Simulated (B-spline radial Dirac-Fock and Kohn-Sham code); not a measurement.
Form factor and incoherent scattering function of Ac⁴⁸⁺

System: actinium as Ac⁴⁸⁺, 1s2 2s2 2p6 3s2 3p6 3d10 4s2 4p6 4d5.

Level of theory: relativistic Hartree-Fock (Dirac-Fock) wave functions, averaged over the configuration; an atomic code on a B-spline grid. f₀ is the Fourier transform of the spherical electron density, S the Waller-Hartree incoherent function, and s = sin θ/λ. The electron scattering factor follows from the Mott-Bethe formula f_e = 0.023934 Å⁻¹·(Z − f₀)/s².

```tsv
s (Å⁻¹)	f₀	S	f_e (Å)
0	41.000	0.000	–
0.1	40.851	0.130	115.240
0.12	40.785	0.187	80.137
0.14	40.708	0.254	58.970
0.18	40.520	0.418	35.812
0.22	40.286	0.619	24.089
0.27	39.933	0.922	16.109
0.33	39.424	1.354	10.896
0.4	38.719	1.942	7.521
0.5	37.530	2.914	4.927
0.61	36.018	4.113	3.408
0.75	33.869	5.754	2.346
0.92	31.085	7.793	1.638
1.13	27.650	10.232	1.150
1.39	23.785	13.011	0.808
1.71	19.963	16.042	0.565
2.1	16.661	19.182	0.393
2.58	13.882	22.262	0.270
3.17	11.230	25.170	0.185
3.89	8.554	27.963	0.127
4.79	6.322	30.696	0.086
5.88	5.012	33.152	0.058
7.23	4.175	35.281	0.039
```

f₀ starts at the number of electrons, 41, and has fallen to half at s ≈ 1.67 Å⁻¹. The sum of ⟨r²⟩ over the electrons is 2.030 bohr². For an ion f_e diverges as s goes to zero, because of the net charge.

Values without a named source are computed, but for edge energies of neutral atoms, which are taken from tables.
